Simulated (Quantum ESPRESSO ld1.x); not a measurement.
Question: Po0.375+, configuration [Xe] 4f14 5d10 6s1.625 6p4 (fractional occupations, a model configuration). All-electron calculation, Dirac Kohn-Sham, LDA (Slater exchange, VWN5 correlation), spin-unpolarised, spherical densities, point nucleus; open shells fill j = l - 1/2 first. Program: ld1.x of Quantum ESPRESSO 7.5.

Spin-orbit splittings of the eigenvalues, e(l+1/2) - e(l-1/2), with zeta = 2 splitting/(2l+1) and mean radii in bohr:

shell  occ.  splitting (eV)  zeta (eV)  <r> j=l-1/2  <r> j=l+1/2
2p        6            2454       1636      0.05293      0.06210
3p        6           551.4      367.6       0.1588       0.1755
3d       10           116.5      46.59       0.1521       0.1572
4p        6           137.0      91.36       0.3705       0.4056
4d       10           25.57      10.23       0.4081       0.4192
4f       14               ?          ?       0.4262       0.4322
5p        6           27.41      18.27       0.8584       0.9468
5d       10           3.469      1.388        1.153        1.193
6p        4           2.626      1.751        2.477        2.839

Estimate the 4f splitting.

Answer: 5.981 eV (zeta = 1.709 eV).

Timing: the run behind this took 1.4 s of wall time on one thread (processor not recorded).
